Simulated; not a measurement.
The numbers below are computed, except where a source is named.
Level of theory: scalar-relativistic Kohn-Sham, LB94 model potential, spin-polarised, spherical densities, finite nucleus; open shells are filled with parallel spins first (spin-orbit coupling, left out, can overturn this in heavy ions); Fermi nuclear charge, rms radius of each element as measured or else 0.836 A^(1/3) + 0.57 fm (a radial shooting solver on a logarithmic mesh with Libxc functionals). Response by self-consistent Sternheimer equations with the Hartree and adiabatic LDA kernel, the relativistic mass of each level held fixed and spin-orbit coupling left out. For heavy and open-shell atoms this level of theory can miss by tens of per cent. Estimate the static dipole polarisabilities of Es2+ ([Rn] 5f11) and Sm ([Xe] 4f6 6s2) and the C6 coefficients of the three pairs.

Answer. alpha = 9.796 and 137.3 bohr^3; C6 = 71.15 (Es2+-Es2+), 265.0 (Es2+-Sm), 1971 (Sm-Sm) hartree bohr^6.

Timing: of two timed runs behind this, the shorter took 3.9 s of wall time and the longer 8 s, on one thread (processor not recorded).
